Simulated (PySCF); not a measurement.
PySCF input for Si(F)(Cl)(Br)(OH) (BrClFHOSi), SMILES O[Si](F)(Cl)Br, PBE/def2-TZVP. Geometry optimised at B3LYP-D3(BJ)/def2-SVP. Other conformers were not sampled.

```python
import numpy as np
from pyscf import gto, scf, dft, lo
from pyscf.data import radii
from pyscf.prop.polarizability import rks as pol

mol = gto.M(
    atom='''
    O    -1.63387157   -1.17536601   -0.48900235
    Si   -0.26736239   -0.60659032    0.20509023
    F    -0.31719739   -0.79426824    1.80488534
    Cl    1.29604983   -1.69264704   -0.51641626
    Br    0.00211824    1.55613726   -0.17167154
    H    -2.43816304   -0.64619776   -0.41563218
    ''',
    basis='def2-TZVP',
    charge=0,
    spin=0,
    max_memory=1600,
    verbose=4,
)
mf = dft.RKS(mol, xc='pbe').density_fit(auxbasis='def2-universal-jkfit')
mf.grids.level = 3
mf.conv_tol = 1e-10
mf.max_cycle = 100
mf.kernel()
mf.analyze()

dm = mf.make_rdm1()
dma, dmb = (dm[0], dm[1]) if dm.ndim == 3 else (dm / 2, dm / 2)
S, Zs, sl = mol.intor('int1e_ovlp'), mol.atom_charges(), mol.aoslice_by_atom()[:, 2:]
def atom_sum(d, blocks=sl):
    return np.array([d[p0:p1].sum() for p0, p1 in blocks])
pop = {'Mulliken': (atom_sum(np.diag(dma @ S)), atom_sum(np.diag(dmb @ S)))}
for name, c in (('lowdin', lo.orth_ao(mol, 'lowdin', pre_orth_ao=None)), ('meta_lowdin', lo.orth_ao(mol, 'meta_lowdin'))):
    c = S @ c
    pop[name] = (atom_sum(np.diag(c.T @ dma @ c)), atom_sum(np.diag(c.T @ dmb @ c)))
orbo = mf.mo_coeff[:, mf.mo_occ > 0]
c = S @ lo.vec_lowdin(lo.iao.iao(mol, orbo), S)
ref = lo.iao.reference_mol(mol).aoslice_by_atom()[:, 2:]
pop['IAO'] = (atom_sum(np.diag(c.T @ dma @ c), ref), atom_sum(np.diag(c.T @ dmb @ c), ref))
for name, (a, b) in pop.items():
    print(name, 'charges', (Zs - a - b).round(4), 'spin', (a - b).round(4))
PS, RS = (dma + dmb) @ S, (dma - dmb) @ S
mayer = np.array([[(PS[a:b, c:d] * PS[c:d, a:b].T + RS[a:b, c:d] * RS[c:d, a:b].T).sum() for c, d in sl] for a, b in sl])
c = S @ lo.orth_ao(mol, 'lowdin', pre_orth_ao=None)
wa, wb = c.T @ dma @ c, c.T @ dmb @ c
wiberg = np.array([[2 * (wa[a:b, e:f]**2 + wb[a:b, e:f]**2).sum() for e, f in sl] for a, b in sl])
for i in range(mol.natm):
    for j in range(i):
        if max(mayer[i, j], wiberg[i, j]) > 0.1:
            print(f'bond order {mol.atom_symbol(j)}{j + 1}-{mol.atom_symbol(i)}{i + 1}: Mayer {mayer[i, j]:.3f}, Wiberg (Lowdin) {wiberg[i, j]:.3f}')
# multipoles about the centre of nuclear charge
Zn = np.array([gto.charge(mol.atom_pure_symbol(i)) for i in range(mol.natm)])
O = Zn @ mol.atom_coords() / Zn.sum()
R = mol.atom_coords() - O
with mol.with_common_orig(O):
    r, rr = mol.intor('int1e_r'), mol.intor('int1e_rr').reshape(3, 3, mol.nao, mol.nao)
dip = (Zs @ R - np.einsum('xij,ij->x', r, dma + dmb)) * 2.541746473
q2 = np.einsum('a,ax,ay->xy', Zs, R, R) - np.einsum('xyij,ij->xy', rr, dma + dmb)
quad = (1.5 * q2 - 0.5 * np.trace(q2) * np.eye(3)) * 1.3450342
print('dipole / D', dip.round(4), 'traceless quadrupole (Buckingham) / D A', quad.round(4))
# charges fitted to the electrostatic potential on shells of 1.4 to 2.0 van der Waals radii
rv = radii.VDW[Zn]
leb = dft.LebedevGrid.MakeAngularGrid(50)[:, :3]
pts = np.vstack([p for s in (1.4, 1.6, 1.8, 2.0) for i in range(mol.natm) for p in [mol.atom_coord(i) + s * rv[i] * leb]
                 for p in [p[(np.linalg.norm(p[:, None] - mol.atom_coords(), axis=2) >= s * rv - 1e-6).all(1)]]])
A = 1 / np.linalg.norm(pts[:, None] - mol.atom_coords(), axis=2)
V = A @ Zs - np.hstack([np.einsum('gij,ij->g', mol.intor('int1e_grids', grids=p), dma + dmb) for p in np.array_split(pts, 40)])
n = mol.natm
esp = np.linalg.solve(np.block([[A.T @ A, np.ones((n, 1))], [np.ones((1, n)), np.zeros((1, 1))]]), np.r_[A.T @ V, mol.charge])[:n]
print('ESP charges', esp.round(4))
p = pol.Polarizability(mf)
p.max_cycle_cphf = 60
try:
    alpha = p.polarizability()
except RuntimeError as err:
    print('polarisability failed:', err)
```

Log of the run:

```
PySCF version 2.14.0

[INPUT] verbose = 4
[INPUT] num. atoms = 6
[INPUT] num. electrons = 84
[INPUT] charge = 0
[INPUT] spin (= nelec alpha-beta = 2S) = 0
[INPUT] symmetry False subgroup None
[INPUT] Mole.unit = angstrom
[INPUT] Symbol           X                Y                Z      unit          X                Y                Z       unit  Magmom
[INPUT]  1 O     -1.633871570000  -1.175366010000  -0.489002350000 AA   -3.087569790013  -2.221119855023  -0.924080515769 Bohr   0.0
[INPUT]  2 Si    -0.267362390000  -0.606590320000   0.205090230000 AA   -0.505241693109  -1.146289574612   0.387564365524 Bohr   0.0
[INPUT]  3 F     -0.317197390000  -0.794268240000   1.804885340000 AA   -0.599416194527  -1.500949443040   3.410738978842 Bohr   0.0
[INPUT]  4 Cl     1.296049830000  -1.692647040000  -0.516416260000 AA    2.449179222489  -3.198639331156  -0.975885297672 Bohr   0.0
[INPUT]  5 Br     0.002118240000   1.556137260000  -0.171671540000 AA    0.004002893466   2.940673233631  -0.324412193982 Bohr   0.0
[INPUT]  6 H     -2.438163040000  -0.646197760000  -0.415632180000 AA   -4.607460392637  -1.221136788707  -0.785430988756 Bohr   0.0

nuclear repulsion = 529.520582211804
number of shells = 68
number of NR pGTOs = 329
number of NR cGTOs = 190
basis = def2-TZVP
ecp = {}


******** <class 'pyscf.df.df_jk.DFRKS'> ********
method = DFRKS
initial guess = minao
damping factor = 0
level_shift factor = 0
DIIS = <class 'pyscf.scf.diis.CDIIS'>
diis_start_cycle = 1
diis_space = 8
diis_damp = 0
SCF conv_tol = 1e-10
SCF conv_tol_grad = None
SCF max_cycles = 100
direct_scf = False
XC library pyscf.dft.libxc version 7.1.2
    S. Lehtola, C. Steigemann, M. J. T. Oliveira, and M. A. L. Marques,  SoftwareX 7, 1–5 (2018)
XC functionals = pbe
    J. P. Perdew, K. Burke, and M. Ernzerhof,  Phys. Rev. Lett. 77, 3865 (1996)
    J. P. Perdew, K. Burke, and M. Ernzerhof,  Phys. Rev. Lett. 78, 1396 (1997)
    J. P. Perdew, K. Burke, and M. Ernzerhof,  Phys. Rev. Lett. 77, 3865 (1996)
    J. P. Perdew, K. Burke, and M. Ernzerhof,  Phys. Rev. Lett. 78, 1396 (1997)
radial grids:
    Treutler-Ahlrichs [JCP 102, 346 (1995); DOI:10.1063/1.469408] (M4) radial grids

becke partition: Becke, JCP 88, 2547 (1988); DOI:10.1063/1.454033
pruning grids: <function nwchem_prune>
grids dens level: 3
symmetrized grids: False
atomic radii adjust function: <function treutler_atomic_radii_adjust>
small_rho_cutoff = 0
Set gradient conv threshold to 1e-05
Initial guess from minao.
tot grids = 96640
init E= -3498.37212909353
  HOMO = -0.306328793330397  LUMO = -0.0666867491112656  gap/eV = 6.52099
cycle= 1 E= -3498.77927623434  delta_E= -0.407  |g|= 1.06  |ddm|=  2.4
  HOMO = -0.158779796972779  LUMO = -0.0471839273552154  gap/eV = 3.03668
cycle= 2 E= -3498.02374819665  delta_E= 0.756  |g|= 2.26  |ddm|= 1.69
  HOMO = -0.262304765220747  LUMO = -0.0475333874234905  gap/eV = 5.84423
cycle= 3 E= -3498.94019869637  delta_E= -0.916  |g|= 0.229  |ddm|= 1.34
  HOMO = -0.286086291530245  LUMO = -0.0508190381711211  gap/eV = 6.40195
cycle= 4 E= -3498.94954773094  delta_E= -0.00935  |g|= 0.123  |ddm|= 0.247
  HOMO = -0.285892680328887  LUMO = -0.0521414807188099  gap/eV = 6.36069
cycle= 5 E= -3498.95188731944  delta_E= -0.00234  |g|= 0.0504  |ddm|= 0.0904
  HOMO = -0.283665773251314  LUMO = -0.0499515159790061  gap/eV = 6.35969
cycle= 6 E= -3498.95227578192  delta_E= -0.000388  |g|= 0.0145  |ddm|= 0.0313
  HOMO = -0.283938715892186  LUMO = -0.0501062318983814  gap/eV = 6.36291
cycle= 7 E= -3498.95230933096  delta_E= -3.35e-05  |g|= 0.00373  |ddm|= 0.0101
  HOMO = -0.283946821703816  LUMO = -0.0502911407811697  gap/eV = 6.35809
cycle= 8 E= -3498.9523124428  delta_E= -3.11e-06  |g|= 0.0014  |ddm|= 0.00339
  HOMO = -0.283908655866406  LUMO = -0.0502106039153079  gap/eV = 6.35925
cycle= 9 E= -3498.95231291556  delta_E= -4.73e-07  |g|= 0.000213  |ddm|= 0.0011
  HOMO = -0.283889530029959  LUMO = -0.0502142483031178  gap/eV = 6.35863
cycle= 10 E= -3498.95231292453  delta_E= -8.97e-09  |g|= 0.000133  |ddm|= 0.000307
  HOMO = -0.283903193630778  LUMO = -0.050217056337903  gap/eV = 6.35892
cycle= 11 E= -3498.95231292864  delta_E= -4.11e-09  |g|= 3.29e-05  |ddm|= 0.000131
  HOMO = -0.283900599054718  LUMO = -0.0502159993585033  gap/eV = 6.35888
cycle= 12 E= -3498.95231292887  delta_E= -2.36e-10  |g|= 6.41e-06  |ddm|= 2.63e-05
  HOMO = -0.28390061538051  LUMO = -0.0502158658664566  gap/eV = 6.35889
cycle= 13 E= -3498.95231292887  delta_E= -2.27e-12  |g|= 2e-06  |ddm|= 5.79e-06
  HOMO = -0.283901036110155  LUMO = -0.050215988680759  gap/eV = 6.35889
Extra cycle  E= -3498.95231292888  delta_E= -1.36e-12  |g|= 3.24e-06  |ddm|= 4.18e-06
converged SCF energy = -3498.95231292888
**** SCF Summaries ****
Total Energy =                       -3498.952312928875926
Nuclear Repulsion Energy =             529.520582211804481
One-electron Energy =                -5918.445360184627134
Two-electron Energy =                 1889.972465043946841
[...]
MO #188 energy= 24.6868132669513   occ= 0
MO #189 energy= 43.0393079829999   occ= 0
MO #190 energy= 56.419269017572    occ= 0
 ** Mulliken pop on meta-lowdin orthogonal AOs  **
 ** Mulliken pop  **
pop of  0 O 1s            1.99993
pop of  0 O 2s            1.63634
pop of  0 O 3s            0.00313
pop of  0 O 4s            0.00119
pop of  0 O 5s            0.00013
pop of  0 O 2px           1.45574
pop of  0 O 2py           1.74810
pop of  0 O 2pz           1.83058
pop of  0 O 3px           0.00474
pop of  0 O 3py           0.00358
pop of  0 O 3pz           0.00375
pop of  0 O 4px           0.00111
pop of  0 O 4py           0.00064
pop of  0 O 4pz           0.00063
pop of  0 O 3dxy          0.00409
pop of  0 O 3dyz          0.00295
pop of  0 O 3dz^2         0.00270
pop of  0 O 3dxz          0.00186
pop of  0 O 3dx2-y2       0.00194
pop of  0 O 4dxy          0.00036
pop of  0 O 4dyz          0.00036
pop of  0 O 4dz^2         0.00035
pop of  0 O 4dxz          0.00032
pop of  0 O 4dx2-y2       0.00031
pop of  0 O 4f-3          0.00046
pop of  0 O 4f-2          0.00007
pop of  0 O 4f-1          0.00010
pop of  0 O 4f+0          0.00017
pop of  0 O 4f+1          0.00029
pop of  0 O 4f+2          0.00014
pop of  0 O 4f+3          0.00011
pop of  1 Si 1s           1.99998
pop of  1 Si 2s           1.99960
pop of  1 Si 3s           0.83525
pop of  1 Si 4s           0.01214
pop of  1 Si 5s           0.00057
pop of  1 Si 2px          1.99982
pop of  1 Si 2py          1.99981
pop of  1 Si 2pz          1.99982
pop of  1 Si 3px          0.58170
pop of  1 Si 3py          0.61684
pop of  1 Si 3pz          0.52308
pop of  1 Si 4px          0.01270
pop of  1 Si 4py          0.01801
pop of  1 Si 4pz          0.01419
pop of  1 Si 5px          0.00207
pop of  1 Si 5py          0.00064
pop of  1 Si 5pz          0.00274
pop of  1 Si 6px          0.00020
pop of  1 Si 6py          0.00006
pop of  1 Si 6pz          0.00025
pop of  1 Si 3dxy         0.01656
pop of  1 Si 3dyz         0.01714
pop of  1 Si 3dz^2        0.01509
pop of  1 Si 3dxz         0.01899
pop of  1 Si 3dx2-y2      0.01570
pop of  1 Si 4dxy         0.00348
pop of  1 Si 4dyz         0.00312
pop of  1 Si 4dz^2        0.00586
pop of  1 Si 4dxz         0.00384
pop of  1 Si 4dx2-y2      0.00386
pop of  1 Si 4f-3         0.00151
pop of  1 Si 4f-2         0.00026
pop of  1 Si 4f-1         0.00142
pop of  1 Si 4f+0         0.00154
pop of  1 Si 4f+1         0.00222
pop of  1 Si 4f+2         0.00060
pop of  1 Si 4f+3         0.00150
pop of  2 F 1s            1.99995
pop of  2 F 2s            1.85153
pop of  2 F 3s            0.00338
pop of  2 F 4s            0.00050
pop of  2 F 5s            0.00009
pop of  2 F 2px           1.91074
pop of  2 F 2py           1.91049
pop of  2 F 2pz           1.77146
pop of  2 F 3px           0.00227
pop of  2 F 3py           0.00224
pop of  2 F 3pz           0.00038
pop of  2 F 4px           0.00015
pop of  2 F 4py           0.00016
pop of  2 F 4pz           0.00138
pop of  2 F 3dxy          0.00008
pop of  2 F 3dyz          0.00215
pop of  2 F 3dz^2         0.00473
pop of  2 F 3dxz          0.00204
pop of  2 F 3dx2-y2       0.00008
pop of  2 F 4dxy          0.00002
pop of  2 F 4dyz          0.00037
pop of  2 F 4dz^2         0.00090
pop of  2 F 4dxz          0.00036
pop of  2 F 4dx2-y2       0.00002
pop of  2 F 4f-3          0.00000
pop of  2 F 4f-2          0.00000
pop of  2 F 4f-1          0.00008
pop of  2 F 4f+0          0.00017
pop of  2 F 4f+1          0.00007
pop of  2 F 4f+2          0.00001
pop of  2 F 4f+3          0.00000
pop of  3 Cl 1s           1.99999
pop of  3 Cl 2s           1.99963
pop of  3 Cl 3s           1.85693
pop of  3 Cl 4s           0.00192
pop of  3 Cl 5s           0.00022
pop of  3 Cl 2px          1.99988
pop of  3 Cl 2py          1.99989
pop of  3 Cl 2pz          1.99989
pop of  3 Cl 3px          1.68724
pop of  3 Cl 3py          1.79351
pop of  3 Cl 3pz          1.86146
pop of  3 Cl 4px          0.00238
pop of  3 Cl 4py          0.00204
pop of  3 Cl 4pz          0.00149
pop of  3 Cl 5px          0.00053
pop of  3 Cl 5py          0.00031
pop of  3 Cl 5pz          0.00024
pop of  3 Cl 6px          0.00015
pop of  3 Cl 6py          0.00013
pop of  3 Cl 6pz          0.00010
pop of  3 Cl 3dxy         0.00790
pop of  3 Cl 3dyz         0.00276
pop of  3 Cl 3dz^2        0.00309
pop of  3 Cl 3dxz         0.00512
pop of  3 Cl 3dx2-y2      0.00465
pop of  3 Cl 4dxy         0.00047
pop of  3 Cl 4dyz         0.00022
pop of  3 Cl 4dz^2        0.00032
pop of  3 Cl 4dxz         0.00038
pop of  3 Cl 4dx2-y2      0.00050
pop of  3 Cl 4f-3         0.00056
pop of  3 Cl 4f-2         0.00048
pop of  3 Cl 4f-1         0.00014
pop of  3 Cl 4f+0         0.00026
pop of  3 Cl 4f+1         0.00026
pop of  3 Cl 4f+2         0.00019
pop of  3 Cl 4f+3         0.00035
pop of  4 Br 1s           1.99997
pop of  4 Br 2s           1.99923
pop of  4 Br 3s           1.99853
pop of  4 Br 4s           1.91153
pop of  4 Br 5s           0.00208
pop of  4 Br 6s           0.00188
pop of  4 Br 2px          1.99998
pop of  4 Br 2py          1.99998
pop of  4 Br 2pz          1.99998
pop of  4 Br 3px          1.99974
pop of  4 Br 3py          1.99965
pop of  4 Br 3pz          1.99974
pop of  4 Br 4px          1.90784
pop of  4 Br 4py          1.47301
pop of  4 Br 4pz          1.90389
pop of  4 Br 5px          0.00132
pop of  4 Br 5py          0.00298
pop of  4 Br 5pz          0.00100
pop of  4 Br 6px          0.00027
pop of  4 Br 6py          0.00092
pop of  4 Br 6pz          0.00031
pop of  4 Br 3dxy         1.99986
pop of  4 Br 3dyz         1.99986
pop of  4 Br 3dz^2        1.99988
pop of  4 Br 3dxz         1.99989
pop of  4 Br 3dx2-y2      1.99986
pop of  4 Br 4dxy         0.00416
pop of  4 Br 4dyz         0.00421
pop of  4 Br 4dz^2        0.00303
pop of  4 Br 4dxz         0.00050
pop of  4 Br 4dx2-y2      0.00778
pop of  4 Br 5dxy         0.00073
pop of  4 Br 5dyz         0.00054
pop of  4 Br 5dz^2        0.00027
pop of  4 Br 5dxz         0.00015
pop of  4 Br 5dx2-y2      0.00040
pop of  4 Br 6dxy         0.00003
pop of  4 Br 6dyz         0.00003
pop of  4 Br 6dz^2        0.00003
pop of  4 Br 6dxz         0.00002
pop of  4 Br 6dx2-y2      0.00007
pop of  4 Br 4f-3         0.00086
pop of  4 Br 4f-2         0.00010
pop of  4 Br 4f-1         0.00058
pop of  4 Br 4f+0         0.00027
pop of  4 Br 4f+1         0.00005
pop of  4 Br 4f+2         0.00041
pop of  4 Br 4f+3         0.00054
pop of  5 H 1s            0.61535
pop of  5 H 2s            0.00708
pop of  5 H 3s            0.00644
pop of  5 H 2px           0.00074
pop of  5 H 2py           0.00126
pop of  5 H 2pz           0.00148
 [note: PySCF takes these on meta-Lowdin orbitals]
 ** Mulliken atomic charges  **
charge of    0O =     -0.70615
charge of    1Si =      1.26784
charge of    2F =     -0.46583
charge of    3Cl =     -0.23556
charge of    4Br =     -0.22795
charge of    5H =      0.36765
Dipole moment(X, Y, Z, Debye): -1.45103,  0.70976, -0.52616
Mulliken charges [-0.4327  0.6741 -0.2439 -0.1625 -0.1624  0.3274] spin [0. 0. 0. 0. 0. 0.]
lowdin charges [-0.0654 -0.6969  0.0411  0.3046  0.2265  0.1901] spin [0. 0. 0. 0. 0. 0.]
meta_lowdin charges [-0.7062  1.2678 -0.4658 -0.2356 -0.2279  0.3676] spin [0. 0. 0. 0. 0. 0.]
IAO charges [-0.7578  1.3673 -0.5023 -0.2635 -0.2297  0.386 ] spin [0. 0. 0. 0. 0. 0.]
bond order O1-Si2: Mayer 1.302, Wiberg (Lowdin) 1.754
bond order Si2-F3: Mayer 1.180, Wiberg (Lowdin) 1.741
bond order Si2-Cl4: Mayer 1.245, Wiberg (Lowdin) 1.887
bond order Si2-Br5: Mayer 1.184, Wiberg (Lowdin) 1.784
bond order O1-H6: Mayer 0.864, Wiberg (Lowdin) 1.000
bond order Si2-H6: Mayer 0.035, Wiberg (Lowdin) 0.111
dipole / D [-1.451   0.7098 -0.5262] traceless quadrupole (Buckingham) / D A [[ 7.9102 -1.4512  0.2461]
 [-1.4512 -2.7394 -0.1875]
 [ 0.2461 -0.1875 -5.1707]]
ESP charges [-0.443   0.1712 -0.1122  0.0086 -0.0446  0.4199]
Isotropic polarizability 57.3999188639
Polarizability anisotropy 18.7679301639
```

Self-consistency was reached.
